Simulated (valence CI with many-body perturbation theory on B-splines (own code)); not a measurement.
# Mc CI: one-electron terms

Calculated by configuration interaction combined with many-body perturbation theory (CI+MBPT): five valence electrons over a frozen Dirac-Fock core [Ne], radial functions for each j: 11 s, 11 p, 10 d, 8 f, 5 g, 2 h, with the one-electron correlation potential Σ1 (screened to all orders), the two-electron term Σ2, the three-electron term Σ3, Breit, model QED; selected single and double excitations, second order for the rest, scaled by the run's own slope (own B-spline code, finite nucleus).

The last digits are not significant, and no measured levels were compared; by estimate large intervals hold to a few tenths of a per cent, small ones and those within an open d or f shell to about a per cent. Among the levels kept, up to 4000 cm⁻¹ of a level comes from second order outside the variational space, and about a tenth of that is noise between levels of different J, which matters for small intervals. The start configuration was taken from a lighter ion of the sequence.

These are the spectroscopic orbitals of the CI (the correlating ones are not listed), shaped by the core and the other valence electrons. h is the expectation value of the core's Dirac-Fock operator, without the valence repulsion; Σ1 is computed up to l = 3 at one energy for each symmetry, that of its lowest orbital but kept below the first core excitation, so for empty shells it is not the orbital's own correlation shift; Breit and QED include the response of the core.

```
Orbital  h (hartree)  Σ1 (cm⁻¹)  Breit (cm⁻¹)  QED (cm⁻¹)  ⟨r⟩ (bohr)
  3s1/2      -808.15     -10765        282376      232446     0.09672
  4s1/2      -427.66      -3520        103467       89919      0.1855
  5s1/2         -263      -1595         47696       43092      0.3044
  6s1/2      -177.65       -861         26148       23868      0.4528
  7s1/2      -127.89       -518         15857       14558      0.6309
  8s1/2      -96.406       -336         10331        9518      0.8387
  3p1/2      -797.14     -15435        478104       68908     0.08860
  4p1/2      -423.22      -5102        175718       26049      0.1783
  5p1/2      -260.84      -2336         79285       12473      0.2979
  6p1/2      -176.43      -1268         43522        6908      0.4471
  7p1/2      -127.14       -766         26416        4215      0.6259
  8p1/2      -95.918       -498         17223        2757      0.8345
  3p3/2      -663.69      -8349        161612       60577      0.1095
  4p3/2      -369.13      -3126         64752       24902      0.2066
  5p3/2      -233.96      -1514         40091       12490      0.3338
  6p3/2      -161.23       -849         22760        7125      0.4906
  7p3/2      -117.73       -524         14135        4438      0.6771
  8p3/2      -89.699       -346          9375        2949      0.8931
  3d3/2      -651.43     -12051        161167         817     0.09204
  4d3/2      -364.44      -3631         62142        1465      0.1905
  5d3/2      -231.67      -1653         30410         967      0.3186
  6d3/2      -159.94       -903         17092         619      0.4764
  7d3/2      -116.93       -550         10556         411      0.6639
  3d5/2       -627.8      -8141         75295       10055     0.09757
  4d5/2      -354.23      -2398         27581        5045      0.1974
  5d5/2      -226.42      -1094         14135        2742      0.3270
  6d5/2       -156.9       -600          7919        1630      0.4864
  7d5/2      -115.03       -367          4888        1041      0.6755
  4f5/2      -352.08      -2417          5608       -1268      0.1702
  5f5/2      -225.33      -1203          3921        -617      0.3005
  6f5/2      -156.28       -684          2332        -345      0.4606
  7f5/2      -114.64       -426          1557        -212      0.6503
  4f7/2      -347.65      -2061          2213        1018      0.1737
  5f7/2      -223.05      -1011          1515         551      0.3045
  6f7/2      -154.95       -572           849         330      0.4652
  7f7/2       -113.8       -355           565         212      0.6556
  5g7/2      -222.84                      124        -378      0.2666
  6g7/2      -154.83                      124        -221      0.4274
  7g7/2      -113.72                     92.4        -140      0.6181
  5g9/2      -221.52                     41.0         294      0.2691
  6g9/2      -154.06                     40.5         172      0.4303
  7g9/2      -113.24                     28.4         109      0.6213
  6h9/2      -154.03                                           0.3813
 6h11/2      -153.53                                           0.3834
```

Among the shells of the start configuration 3s2 3p3, Σ1 is largest in size for 3p1/2, where it is 0.0088 % of h.

Lowest root of each symmetry, sizes in configuration state functions:

| J | Parity | Roots | Reference | Variational | Second order | Change by selected CI (cm⁻¹) | Change by second order (cm⁻¹) |
| --- | --- | --- | --- | --- | --- | --- | --- |
| 1/2 | even | 20 | 96 | 31995 | 428000 | -38539 | -969 |
| 3/2 | even | 29 | 152 | 31993 | 1102366 | -53338 | -1264 |
| 5/2 | even | 27 | 157 | 31984 | 1158263 | -51224 | -1693 |
| 7/2 | even | 18 | 116 | 31986 | 812442 | -41758 | -2369 |
| 9/2 | even | 11 | 74 | 31999 | 646082 | -40064 | -1876 |
| 11/2 | even | 3 | 33 | 31991 | 494106 | -32837 | -584 |
| 13/2 | even | 2 | 13 | 31984 | 271510 | -38117 | -531 |
| 1/2 | odd | 21 | 84 | 31989 | 494136 | -35731 | -1035 |
| 3/2 | odd | 34 | 138 | 31999 | 934123 | -41238 | -1289 |
| 5/2 | odd | 29 | 139 | 31984 | 971087 | -32850 | -2248 |
| 7/2 | odd | 21 | 108 | 31975 | 1113295 | -42751 | -2710 |
| 9/2 | odd | 10 | 63 | 31989 | 654270 | -39379 | -1590 |
| 11/2 | odd | 3 | 30 | 31998 | 521001 | -32127 | -786 |

Run time: the calculation behind this took 2.8 min on one thread of Arm Neoverse V1. The host was shared with other jobs.
